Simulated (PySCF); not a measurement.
## A survey of 17O NMR shifts

How the numbers were obtained: PBE0/pcSseg-1 with gauge-including orbitals, coordinates at the GFN2-xTB level, in PySCF 2.14 (relativity neglected, in vacuum, equivalent nuclei averaged, one computed conformer).

Shieldings were converted by a linear fit to measured shifts: 17O: δ = 266.70 − 0.911σ (rms 10.7 ppm, 155 shifts, 12.2 ppm with the 3 outliers that the fit left out vs liquid water, solution or neat liquid). A few per cent of atoms miss by over 2 rms, more outside the fitted compound classes.

Task: Give the 17O shifts of `CO[C@@H]1CCC[C@H]1C(=O)Cl`, `CC[C@@H]1OC[C@@H](Cl)CC1=O`, `COc1cc(C(F)(F)F)on1`.

Result: 
| compound | environment | δ (ppm) |
| --- | --- | --- |
| [CH3:1][O:2][C@@H:3]1[CH2:4][CH2:5][CH2:6][C@H:7]1[C:8](=[O:9])[Cl:10] | O9: carbonyl oxygen | 507.3 |
| [CH3:1][O:2][C@@H:3]1[CH2:4][CH2:5][CH2:6][C@H:7]1[C:8](=[O:9])[Cl:10] | O2: ether oxygen | 10.1 |
| [CH3:1][CH2:2][C@@H:3]1[O:4][CH2:5][C@@H:6]([Cl:7])[CH2:8][C:9]1=[O:10] | O10: ketone oxygen | 571.4 |
| [CH3:1][CH2:2][C@@H:3]1[O:4][CH2:5][C@@H:6]([Cl:7])[CH2:8][C:9]1=[O:10] | O4: ether oxygen | 14.3 |
| [CH3:1][O:2][c:3]1[cH:4][c:5]([C:6]([F:7])([F:8])[F:9])[o:10][n:11]1 | O10: aromatic ring oxygen | 277.1 |
| [CH3:1][O:2][c:3]1[cH:4][c:5]([C:6]([F:7])([F:8])[F:9])[o:10][n:11]1 | O2: ether oxygen | 43.5 |

Task: Match the shifts 357.8, 316.5, 36.1 ppm to `C=C(C)[P@H](C)=O`, `CN(C)C(=O)[C@@H]1C=CCC1`, `CC(=O)NC=C1CC(C)C1`.

Result: 357.8: CC(=O)NC=C1CC(C)C1 (amide-type carbonyl oxygen); 316.5: CN(C)C(=O)[C@@H]1C=CCC1 (amide-type carbonyl oxygen); 36.1: C=C(C)[P@H](C)=O (P=O oxygen).

In solution the two oxygens of a carboxylic acid give one averaged line by proton exchange, and hydrogen bonding shields acid and N–H amide carbonyl oxygens by tens of ppm; neither is in these numbers.

Time and hardware: 6 timed runs behind this (PBE0/pcSseg-1 NMR shielding; inputs of 15 to 23 atoms) took 13 s to 2.5 min of wall time each (median 50 s), on one thread of various Arm Neoverse processors (where recorded). Some hosts were shared with other jobs, which can slow a run.
